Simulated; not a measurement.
Values are calculated unless marked as measured or tabulated.
Species: Ag. Configuration: [Kr] 4d10 5s1 (the NIST ground configuration).

Code: a radial shooting solver on a logarithmic mesh with Libxc functionals. Model: Dirac Kohn-Sham, PBE, spin-unpolarised, spherical densities, finite nucleus; Fermi nuclear charge, rms radius 4.5454 fm.

Energy parts (hartree):
| part | energy |
|---|---|
| total | -5317.13068 |
| kinetic | 5564.29950 |
| electron-nucleus | -12894.80403 |
| Hartree | 2162.81285 |
| exchange-correlation | -149.43900 |

Orbitals (lengths in bohr, moments of r in powers of bohr; <r^-3> diverges for s and p1/2):
orbital  occ.  eigenvalue (hartree)  <r^-3>
1s1/2       2             -930.2836       -
2s1/2       2             -136.9362       -
2p1/2       2             -127.2547       -
2p3/2       4             -120.8116    3495
3s1/2       2             -25.10541       -
3p1/2       2             -21.25384       -
3p3/2       4             -20.11676   627.2
3d3/2       4             -13.29882   96.35
3d5/2       6             -13.06984   90.69
4s1/2       2              -3.49082       -
4p1/2       2              -2.28009       -
4p3/2       4              -2.09326   102.9
4d3/2       4              -0.28600   8.912
4d5/2       6              -0.26554   8.224
5s1/2       1              -0.16191       -
5p1/2       0              -0.02991       -

The highest occupied level is 5s1/2 at -4.406 eV. For comparison, the ionisation energy in NIST's Atomic Spectra Database is 7.576 eV (measured). In exact Kohn-Sham theory the highest level is minus the ionisation energy, but local and semilocal functionals leave it too shallow, through self-interaction and a potential that decays too fast; potentials with the right tail come closer. Summed over all electrons, <r^2> = 48.43 bohr^2, which gives a Langevin (diamagnetic) susceptibility term of -38.4 x 10^-6 cm^3/mol. The electron density at the nucleus is 1.457e+05 e/bohr^3.

Beside tabulated values, note that spin-unpolarised runs miss the spin-polarisation part of the exchange energy of open shells.

The calculation behind this took 0.16 s (wall time) on one thread (processor not recorded).
